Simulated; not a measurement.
`B[O][AlH][NH2]` + `CB(C)C` → `BB(C)C` + `C[O][AlH][NH2]`  (redistribution)

Program: an electronic-structure code. Geometries: PBE0-D4/def2-TZVP. ΔE: electronic, gas phase. CCSD(T)/CBS adds triple-zeta CCSD(T) − MP2 to the extrapolated MP2 energy (def2 sets, frozen cores). This one scheme is used for every species. Functionals use def2-TZVPP. Each species was taken in one conformer, which may not be the lowest.

`B[O][AlH][NH2]`:

Cartesian coordinates in Å:
```
B -0.053 -1.171 -1.827
O -0.216 -0.640 -0.618
Al -0.432 0.017 0.921
N 0.500 1.444 1.351
H -0.747 -0.802 -2.741
H 0.790 -2.016 -1.999
H -1.445 -0.653 1.917
H 1.162 1.913 0.754
H 0.440 1.908 2.242
```

`CB(C)C`:

Z-matrix (Å, degrees):
```
C
B 1 1.569
H 1 1.092 2 115.0
H 1 1.094 2 113.3 3 -126.8
H 1 1.101 2 106.5 3 117.9
C 2 1.568 1 119.6 3 158.5
C 2 1.568 1 120.6 3 -23.6
H 6 1.101 2 105.8 1 -93.9
H 6 1.093 2 114.1 1 150.3
H 6 1.093 2 114.6 1 22.8
H 7 1.101 2 106.3 1 -84.1
H 7 1.093 2 114.2 1 159.4
H 7 1.093 2 114.2 1 32.3
```

`BB(C)C`:

```xyz
12

B    -0.795   -1.595   -0.079
B    -0.059   -0.118   -0.006
C    -0.020    0.704    1.336
C     0.626    0.511   -1.276
H    -1.972   -1.716   -0.289
H    -0.192   -2.623    0.074
H    -0.133    0.129    2.257
H    -0.885    1.383    1.285
H     0.863    1.346    1.416
H     1.686    0.226   -1.204
H     0.607    1.605   -1.271
H     0.273    0.148   -2.243
```

`C[O][AlH][NH2]`:

Z-matrix (Å, degrees):
```
C
O 1 1.395
H 1 1.096 2 110.3
H 1 1.098 2 112.7 3 120.6
H 1 1.096 2 110.3 3 -118.9
Al 2 1.687 1 134.7 3 -120.0
N 6 1.761 2 117.3 1 179.8
H 6 1.579 2 121.5 1 -0.3
H 7 1.007 6 125.2 2 -0.0
H 7 1.006 6 124.2 2 179.9
```

```csv
level,ΔE (kJ/mol)
BHLYP-D4,268.3
PBE-QIDH,268.9
PBE0,259.3
CCSD(T)/def2-SVP,276.3
```

What does CCSD(T)/CBS give? (Best estimate.)

The program gave: +268.0 kJ/mol. The listed levels differ from it by 0.3, 0.9, -8.7, 8.3 kJ/mol.

Largest T1 diagnostic among the species: 0.013.

From BLYP to BHLYP (50 % exact exchange), in def2-TZVPP and without D4, ΔE moves by +11.1 kJ/mol. Leaving LDA and LC-ωPBE aside and taking each functional with its dispersion term where it has one, the values, not all of them listed here, spread over 18.1 kJ/mol, from revPBE-D4 to ωB97M-V. LDA lies +10.6 kJ/mol from PBE without D4. At CCSD(T), def2-SVP lies +8.3 kJ/mol from the extrapolated value and def2-TZVPP −0.6 kJ/mol.

CCSD(T)/CBS has its own doubt, a few kJ/mol and more with outer-core shells, so smaller differences from it don't rank the levels.

Wall-clock times of runs on species here (9 to 13 atoms): revPBE-D4/def2-TZVPP single point (4 runs), 1 to 3.5 s each; PBE0-D4/def2-TZVPP single point (4 runs), 1.4 to 5.5 s each; LC-wPBE/def2-TZVPP single point (4 runs), 1.8 to 7.5 s each; B97M-V/def2-TZVPP single point (4 runs), 2.9 to 17 s each; PBE0-D4/def2-TZVP relaxation (4 runs), 8.5 to 83 s each; PBE0-D4/def2-TZVP vibrational analysis (3 runs), 69 s to 2.4 min each. They ran on 2 to 4 threads of various Arm Neoverse and Intel Xeon processors (where recorded). Some hosts were shared with other jobs. The program was a development build.
